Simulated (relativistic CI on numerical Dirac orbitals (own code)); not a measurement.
## Electric-dipole transitions in Fl XC

These numbers are calculated, not measured: Dirac-Coulomb-Breit CI, orbitals from a KLI potential per configuration, model QED (radiative potential, 1s self-energy scaled to tabulated hydrogen-like ionisation energies up to Z = 110 and extrapolated), unscaled Slater integrals (own radial code, finite nucleus).

CI space (outside the closed core [Ne]): 3s²3p⁶3d⁷, 3s²3p⁵3d⁸, 3s²3p⁴3d⁹, 3s3p⁶3d⁸, 3p⁶3d⁹, 3s²3p⁶3d⁶4s, 3s3p⁵3d⁹, 3s²3p⁶3d⁶4p, 3s²3p⁶3d⁶4d, 3s²3p⁴3d⁸4s, 3s²3p⁵3d⁷4s, 3s²3p⁶3d⁶4f, 3s²3p⁶3d⁵4s², 3s²3p⁴3d⁸4p, 3s²3p⁵3d⁷4p, 3s²3p⁶3d⁶5s. Levels of other configurations are missing.

```csv
λ vac (nm),Lower,Upper,A (s⁻¹),E lower (eV),E upper (eV)
0.22604,3s²3p⁶3d⁷ ⁴F9/2 [1],3s²3p⁵3d⁷4s ²F°7/2 [190],1.79e+14,0.00,5485.01
0.22639,3s²3p⁶3d⁷ ⁴F9/2 [1],3s²3p⁵3d⁷4s ⁴F°9/2 [188],1.36e+14,0.00,5476.57
0.22851,3s²3p⁶3d⁷ ⁴F9/2 [1],3s²3p⁵3d⁷4s ²G°9/2 [173],1.59e+14,0.00,5425.86
0.22883,3s²3p⁶3d⁷ ²D5/2 [3],3s²3p⁵3d⁷4s ²F°7/2 [181],1.99e+14,40.24,5458.50
0.22894,3s²3p⁶3d⁷ ⁴F9/2 [1],3s²3p⁵3d⁷4s ⁴G°11/2 [170],1.30e+14,0.00,5415.55
0.22924,3s²3p⁶3d⁷ ⁴F9/2 [1],3s²3p⁵3d⁷4s ⁴G°11/2 [168],1.47e+14,0.00,5408.39
0.24683,3s²3p⁶3d⁷ ⁴F9/2 [1],3s²3p⁶3d⁶4p ²H°11/2 [120],9.76e+13,0.00,5023.01
0.24689,3s²3p⁶3d⁷ ⁴F9/2 [1],3s²3p⁶3d⁶4p ⁴F°9/2 [119],9.03e+13,0.00,5021.82
0.32754,3s²3p⁶3d⁷ ²H9/2 [15],3s²3p⁵3d⁸ ²F°7/2 [100],1.93e+14,1070.92,4856.26
0.32941,3s²3p⁶3d⁷ ⁴F9/2 [5],3s²3p⁵3d⁸ ²G°9/2 [62],8.80e+13,532.12,4295.96
0.32993,3s²3p⁶3d⁷ ⁴F7/2 [4],3s²3p⁵3d⁸ ⁴D°7/2 [60],8.20e+13,524.22,4282.13
0.32995,3s²3p⁵3d⁸ ²H°11/2 [31],3s²3p⁴3d⁹ ²G9/2 [182],2.86e+14,1709.30,5467.01
0.33053,3s²3p⁶3d⁷ ²H11/2 [7],3s²3p⁵3d⁸ ²G°9/2 [62],1.96e+14,544.89,4295.96
0.33078,3s²3p⁶3d⁷ ²F7/2 [10],3s²3p⁵3d⁸ ²F°5/2 [66],1.59e+14,562.38,4310.64
0.33257,3s²3p⁶3d⁷ ²H9/2 [15],3s²3p⁵3d⁸ ²H°9/2 [83],1.19e+14,1070.92,4798.98
0.34586,3s²3p⁵3d⁸ ⁴G°11/2 [19],3s3p⁶3d⁸ ⁴F9/2 [75],2.16e+14,1142.22,4727.01
1.0144,3s²3p⁶3d⁷ ⁴F9/2 [1],3s²3p⁵3d⁸ ²F°7/2 [24],1.55e+13,0.00,1222.18
1.0252,3s²3p⁶3d⁷ ⁴F9/2 [5],3s²3p⁵3d⁸ ²G°7/2 [38],1.24e+13,532.12,1741.43
1.0316,3s²3p⁶3d⁷ ²H11/2 [7],3s²3p⁵3d⁸ ²G°9/2 [39],1.27e+13,544.89,1746.73
1.0557,3s²3p⁶3d⁷ ⁴F9/2 [1],3s²3p⁵3d⁸ ⁴F°9/2 [22],7.90e+12,0.00,1174.44
```

Terms are leading LS components. Brackets give the number of a level in order of energy, since labels repeat. The list gives strong lines, with weight on those to low levels, without lines whose two gauges differ by over a factor of 2.5, among the lowest 200 of 2739 levels, so that lines to higher ones, which can be the strongest, are missing. Levels whose partners in the same complex of configurations lie outside the list can be far off, and so can their lines. Rates are taken at the computed energies, electric ones in the length gauge.

At this charge energies of transitions that change n are usually good to better than 1 %, and those within a shell (Δn = 0) to a few per cent.

LS names give the leading component of a level, which can be under half, so a name can repeat, a term be missing and a line seem to break the LS rules.

Cost: the run behind this took 1.2 s on one thread (processor not recorded).
